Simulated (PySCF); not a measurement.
Match each property card to its molecule.

Structures:
1. `[BH3-]Cl`
2. `[N]1[C@H](C(F)(F)F)CCCC1` [radical]
3. `ClC=C1C=C1`

Card P (geometry PBE0-D3(BJ)/def2-SVP):
- Rotational constants A, B, C: 120.562, 11.597, 11.597 GHz
- Core binding energies (ΔSCF SCAN, pcX-2 on the ionised atom, pcseg-1 elsewhere, spin-free X2C, 2p3/2 from a spin–orbit splitting computed afterwards within the 2p shell): B1s 189.2, Cl2p3/2 199.3, Cl1s 2821.9 eV
- Isotropic shieldings of nuclei other than C and H, by class (GIAO CAM-B3LYP/pcSseg-2): 118 (1 B), 1102 (1 Cl) ppm
- Point group: C3v

Card Q (geometry PBE0-D3(BJ)/def2-SVP):
* Rotational constants A, B, C: 17.869, 2.138, 1.909 GHz
* Dipole moment (PBE0-D3(BJ)/def2-SVP): 3.48 D
* Point group: Cs

Card R (geometry PBE0-D3(BJ)/def2-SVP):
- Rotational constants A, B, C: 2.579, 0.908, 0.789 GHz
- Largest isotropic hyperfine couplings (means over sets of like nuclei) (unrestricted B3LYP/IGLO-III on C F N, pcH-1 on H): 1H +98.1, 1H +88.9, 13C +44.0, 13C +37.5, 14N +33.8 MHz
- Point group: C1
- Dipole moment (PBE0-D3(BJ)/def2-SVP): 3.76 D
- Isotropic g value (unrestricted B3LYP/IGLO-III on C F N, pcH-1 on H, mean-field spin–orbit): 2.00439

All species are isolated and taken at one optimised geometry, non-relativistic unless stated. Electronic properties by PySCF. Hyperfine couplings of like nuclei are means over topologically equivalent atoms, whose single values can differ widely in one geometry. NMR classes are plain means over equivalent atoms (diastereotopic ones count apart unless rotation or inversion swaps them), as if these changed places fast.

Problem. Which card belongs to which structure?

Solution. P = 1, Q = 3, R = 2. What ties each card to its structure:
- 1 (card P), [BClH3]-, monoisotopic mass 49.0 u, 2 heavy atoms: core lines of B and Cl; point group C3v; a prolate symmetric top with C = 11.597 GHz, the highest such constant on the cards.
- 2 (card R), C6H9F3N, monoisotopic mass 152.1 u, 10 heavy atoms: point group C1; an asymmetric top with C = 0.789 GHz, the lowest such constant on the cards; dipole 3.76 D; an open shell with its largest isotropic coupling to 1H.
- 3 (card Q), C4H3Cl, monoisotopic mass 86.0 u, 5 heavy atoms: point group Cs; an asymmetric top with C = 1.909 GHz; dipole 3.48 D.

Timing: 6 timed runs behind this (inputs of 5 to 19 atoms) needed 2.9 s to 2 min of wall time each (median 6.3 s), on one thread (processor not recorded). For example: CAM-B3LYP/pcSseg-2 NMR shielding (5 atoms), 3.8 s; PBE0-D3(BJ)/def2-SVP geometry optimisation (3 runs, 5 to 19 atoms), 2.9 s to 1.7 min each. The times give a sense of scale, and aren't a controlled comparison.
